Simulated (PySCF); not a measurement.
Isomers of C3H4S3. Isolated molecules, 0 K electronic values unless said otherwise. One relaxed conformer stands for each flexible species; it need not be the lowest. Strings in code marks are SMILES.

All values below come from PBE-D3(BJ)/def2-TZVP (PySCF). Excitations are Tamm–Dancoff values on a coarser integration grid. The basis has no diffuse functions, so Rydberg states are missing or too high.

| species | S1 oscillator strength | S1 excitation (TDA) (eV) |
|---|---|---|
| `C=CC1SSS1` (C–C–C–S torsion 125°) | 0.001 | 1.99 |
| `[C@H]1(S)SC=C1S` (H–S–C–C torsion -7°, S–C–S–H torsion -61°) | 0.001 | 3.21 |
| `S=C(S)/C=C/S` | 0.000 | 2.07 |
| `[C@H]1(S)SC(C1)=S` (S–C–S–H torsion 58°) | 0.000 | 2.68 |
